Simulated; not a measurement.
Results of a calculation; reference values are marked as such.
Task: Level of theory: scalar-relativistic Kohn-Sham, BLYP, spin-polarised, spherical densities, finite nucleus; open shells are filled with parallel spins first (spin-orbit coupling, left out, can overturn this in heavy ions); Fermi nuclear charge, rms radius of each element as measured or else 0.836 A^(1/3) + 0.57 fm (a radial shooting solver on a logarithmic mesh with Libxc functionals). Each species is in its NIST ground configuration. Rank Am3+, Lr3+, Ac3+, Bk3+, Cf3+, Np3+, U3+, Es3+, Md3+, Pa3+, Cm3+, No3+, Fm3+, Th3+, Pu3+ by radius at which the density is 0.001 e/bohr^3 (bohr), largest first.

Result: Ac3+ 3.70, Th3+ 3.69, Pa3+ 3.65, U3+ 3.61, Np3+ 3.57, Pu3+ 3.53, Am3+ 3.49, Cm3+ 3.45, Bk3+ 3.42, Cf3+ 3.38, Es3+ 3.35, Fm3+ 3.32, Md3+ 3.29, No3+ 3.26, Lr3+ 3.23.

Time and hardware: 30 timed runs behind this took 0.39 to 0.47 s of wall time each (median 0.45 s), on one thread (processor not recorded).
